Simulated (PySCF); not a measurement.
rhenium atom (Re), sextet (core potentials on Re).

PySCF was given the input below. Its SCF converged on an excited 5d6 6s1 configuration, not on the atom's 5d5 6s2 ground state, and the values asked for are those of this excited state.
```python
from pyscf import gto, scf

mol = gto.M(
    atom='''
Re    0.000000    0.000000    0.000000
''',
    basis='def2-tzvpd',
    ecp={'Re': 'def2-tzvpd'},
    charge=0,
    spin=5,
    verbose=4,
)

mf = scf.UHF(mol)
mf = mf.density_fit(auxbasis='def2-universal-jkfit')
mf.kernel()
mf.analyze()
```

Question: Give the HOMO energy at the level DF-HF/def2-TZVPD run with PySCF.

Answer: -5.65 eV

Question: What is the computed total energy (DF-HF/def2-TZVPD)?

Answer: -77.4665 Eh

Question: Give the <S^2> at the level DF-HF/def2-TZVPD.

Answer: 8.756

Question: What is the computed number of basis functions (DF-HF/def2-TZVPD)?

Answer: 43

The HOMO here is the spin-down 5d orbital that holds the sixth d electron, so its energy and the total energy aren't those of the ground state.
